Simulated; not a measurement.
The rhenium ion Re+, configuration [Xe] 4f14 5d5 6s1. All-electron calculation, Dirac Kohn-Sham, RPBE, spin-unpolarised, spherical densities, finite nucleus; open shells fill j = l - 1/2 first; Fermi nuclear charge, rms radius 5.3698 fm. Program: a radial shooting solver on a logarithmic mesh with Libxc functionals.

Spin-orbit splittings of the eigenvalues, e(l+1/2) - e(l-1/2), with zeta = 2 splitting/(2l+1) and mean radii in bohr:

\begin{tabular}{lrrrrr}
shell & occ. & splitting (eV) & zeta (eV) & <r> j=l-1/2 & <r> j=l+1/2 \\ \hline
2p & 6 & 1439 & 959.7 & 0.06247 & 0.07054 \\
3p & 6 & 312.6 & 208.4 & 0.1870 & 0.2019 \\
3d & 10 & 67.86 & 27.15 & 0.1765 & 0.1811 \\
4p & 6 & 72.90 & 48.60 & 0.4450 & 0.4784 \\
4d & 10 & 13.47 & 5.389 & 0.4934 & 0.5047 \\
4f & 14 & 2.511 & 0.7173 & 0.5763 & 0.5852 \\
5p & 6 & 10.91 & 7.276 & 1.139 & 1.241 \\
5d & 5 & 0.9180 & 0.3672 & 1.820 & 1.892 \\
\end{tabular}

Cost: the calculation behind this took 0.19 s (wall time) on one thread (processor not recorded).
